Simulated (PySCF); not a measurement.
Nuclear quadrupole coupling in `COC1=CC[P@@](C)(=S)C1`

Species: C6H11OPS.
Atom-mapped SMILES: `[CH3:1][O:2][C:3]1=[CH:4][CH2:5][P@@:6]([CH3:7])(=[S:8])[CH2:9]1` (hydrogens: H10, H11, H12 on C1; H13 on C4; H14, H15 on C5; H16, H17, H18 on C7; H19, H20 on C9)

Structure used (PBE0-D3(BJ)/def2-SVP), in Å, numbered top down from 1:
```xyz
20
C6H11OPS angstrom
C      3.0028    1.4333   -0.3234
O      1.9336    1.1438    0.5381
C      1.0130    0.2715    0.1075
C      0.9648   -0.3731   -1.0780
C     -0.1965   -1.3055   -1.2671
P     -1.3989   -0.7825    0.0355
C     -2.2560    0.6441   -0.7042
S     -2.5707   -2.1132    0.8293
C     -0.0907   -0.0066    1.0840
H      3.6496    2.1488    0.1989
H      3.5824    0.5251   -0.5633
H      2.6463    1.8842   -1.2662
H      1.7203   -0.2550   -1.8563
H      0.0511   -2.3654   -1.0839
H     -0.6617   -1.2475   -2.2641
H     -2.8432    1.1414    0.0802
H     -2.9473    0.2703   -1.4721
H     -1.5377    1.3489   -1.1482
H     -0.4428    0.9042    1.5909
H      0.2120   -0.7308    1.8578
```

Field gradients from the PBE0/pcSseg-1 density (PySCF, non-relativistic), principal values in atomic units, ordered |Vxx| ≤ |Vyy| ≤ |Vzz|:

| atom | Vxx | Vyy | Vzz |
| --- | --- | --- | --- |
| O2 | -0.3535 | -1.5131 | 1.8666 |
| S8 | -1.0453 | -1.2663 | 2.3116 |

**Question.** Find the asymmetry η = (Vxx − Vyy)/Vzz and the couplings χ = eQV/h (234.96 MHz × Q in barn × V in au), with Q(17O) = −0.0256 b, Q(33S) = −0.0678 b.

**Answer.** 
```csv
atom,environment,nucleus,η,χzz (MHz),χxx (MHz),χyy (MHz)
O2,ether oxygen,17O,0.62,-11.23,2.13,9.10
S8,sulfur bonded to P,33S,0.10,-36.82,16.65,20.17
```

**Question.** What is Vzz at S8 in SI units (1 au = 9.71736 × 10²¹ V/m²)?

**Answer.** 2.3116 au = 22.463 × 10²¹ V/m².

**Question.** What couplings would deuterons (Q(2H) = 0.00286 b) have in place of the hydrogens, at this geometry?

**Answer.** 
| atom | bonded to | bond length (Å) | Vzz (au) | η | χzz (kHz) |
| --- | --- | --- | --- | --- | --- |
| H10 | C1 | 1.097 | 0.2894 | 0.08 | 194 |
| H11 | C1 | 1.104 | 0.2752 | 0.08 | 185 |
| H12 | C1 | 1.104 | 0.2750 | 0.08 | 185 |
| H13 | C4 | 1.091 | 0.3126 | 0.11 | 210 |
| H14 | C5 | 1.104 | 0.2834 | 0.00 | 190 |
| H15 | C5 | 1.102 | 0.2890 | 0.02 | 194 |
| H16 | C7 | 1.099 | 0.2945 | 0.02 | 198 |
| H17 | C7 | 1.099 | 0.2946 | 0.02 | 198 |
| H18 | C7 | 1.100 | 0.2920 | 0.01 | 196 |
| H19 | C9 | 1.100 | 0.2907 | 0.01 | 195 |
| H20 | C9 | 1.102 | 0.2860 | 0.01 | 192 |

One conformer (not necessarily the lowest) at the PBE0-D3(BJ)/def2-SVP geometry, without solvent, vibrations or thermal averaging. With a basis this small, the couplings can be 20 % off.

The PBE0/pcSseg-1 NMR shielding run behind this (20 atoms in its input) took 76 s of wall time on one thread (processor not recorded).
